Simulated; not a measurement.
Bk XIV, configuration [Hg] 5f2 6p2 (the NIST ground configuration). All-electron calculation, scalar-relativistic Kohn-Sham, PBE, spin-polarised, spherical densities, finite nucleus; open shells are filled with parallel spins first (spin-orbit coupling, left out, can overturn this in heavy ions); Fermi nuclear charge, rms radius 5.82 fm (estimated from 0.836 A^(1/3) + 0.57 fm). Program: a radial shooting solver on a logarithmic mesh with Libxc functionals.

Radial electron density D(r) = 4 pi r^2 rho(r):

```
   r/bohr * D(r) (the largest magnitude, 193, reaches the edge; | marks zero)
 0.001217 |          *
 0.001611 |              *
 0.002148 |                   *
 0.002865 |                         *
 0.003791 |                               *
 0.005056 |                                    *
  0.00669 |                                       *
 0.008923 |                                       *
  0.01181 |                                     *
  0.01575 |                                  *
    0.021 |                                      *
  0.02779 |                                               *
  0.03706 |                                                      *
  0.04904 |                                                   *
  0.06541 |                                           *
  0.08724 |                                               *
   0.1154 |                                                    *
    0.154 |                                        *
   0.2037 |                                 *
   0.2717 |                                       *
   0.3624 |                          *
   0.4794 |              *
   0.6395 |           *
   0.8461 |       *
    1.128 |   *
    1.493 |*
    1.991 *
    2.656 *
    3.514 *
```

D(r) has 4 maxima, at r = 0.00766, 0.0392, 0.110, 0.270 bohr, and minima at 0.0159, 0.0692, 0.193 bohr, inside which lie 1.83, 10.78, 30.15 electrons.

Time and hardware: the calculation behind this took 0.29 s of wall time on one thread (processor not recorded).
